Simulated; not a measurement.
Reactions of C₂H₇B₂F (`BC(F)BC`).

Isolated molecules relaxed with PBE0-D4/def2-TZVP; ΔE leaves out vibrations. CCSD(T)/CBS adds triple-zeta CCSD(T) − MP2 to the extrapolated MP2 energy (def2 sets, frozen cores). This one scheme is used for every species, atoms too. Double bonds are as drawn, so ΔE can hold a change between cis and trans. Functionals use def2-TZVPP. B3LYP here is the variant with VWN-RPA as its local correlation; programs differ in this. No spin–orbit coupling; open shells (•) take unrestricted orbitals. Spin–orbit coupling would lower the free atoms: a little for B, C, F. Bonds to Ge are less sure, by a few kJ/mol each and by 10 to 20 or more in all where they break to atoms, as the def2 sets lack core-valence functions. Scalar relativity is left out up to krypton. Each species was taken in one conformer, which may not be the lowest. Close contacts that the SMILES don't draw, and that count in the energies: S···B 2.17 Å in `CBC(F)S`.

| reaction | B3LYP-D4 (kJ/mol) | CCSD(T)/CBS(def2) (kJ/mol) |
| --- | --- | --- |
| `BC(F)BC` + `F/C=C/Cl` → `CB/C=C/Cl` + `BC(F)F` | -27 | -30 |
| `BC(F)BC` + CH₄ → `CBC(C)F` + BH₃ | 64 | 59 |
| `BC(F)BC` → 2 B• + 2 C• + F• + 7 H• | 4516 | 4472 |
| `BC(F)BC` + `C1CC1` → `BC1CC1` + `CBCF` | -11 | -13 |
| `BC(F)BC` + `CNCOC` → `BNCOC` + `CBC(C)F` | -168 | -170 |
| `BC(F)BC` + `C#CCBCC` → `BCBCC#C` + `CBC(C)F` | -14 | -21 |
| `BC(F)BC` + H₂S → `CBC(F)S` + BH₃ | 59 | 55 |
| `BC(F)BC` + `C=[N][GeH3]` → `C=NBC` + `B[CH](F)[GeH3]` | -94 | -84 |
| `BC(F)BC` + `OCO[SiH3]` → `BOCO[SiH3]` + `CBCF` | -133 | -130 |
| `BC(F)BC` + `CO[SiH2][GeH3]` → `BO[SiH2][GeH3]` + `CBC(C)F` | -184 | -191 |

Largest T1 diagnostic: 0.016, for `BCBCC#C`.

Wall times of runs on species here (3 to 15 atoms): PBE0-D4/def2-TZVPP single point (23 runs), 0.25 to 16 s each; B3LYP-D4/def2-TZVPP single point (23 runs), 0.25 to 26 s each; PBE0-D4/def2-TZVP relaxation (23 runs), 0.6 s to 3.4 min each; PBE0-D4/def2-TZVP vibrational analysis (15 runs), 1.7 s to 4.3 min each; CCSD(T)/def2-TZVPP single point (23 runs), 0.3 s to 20 min each. They ran on 2 to 4 threads of various Arm Neoverse and Intel Xeon processors (where recorded). Some hosts were shared, and the program was a development build.
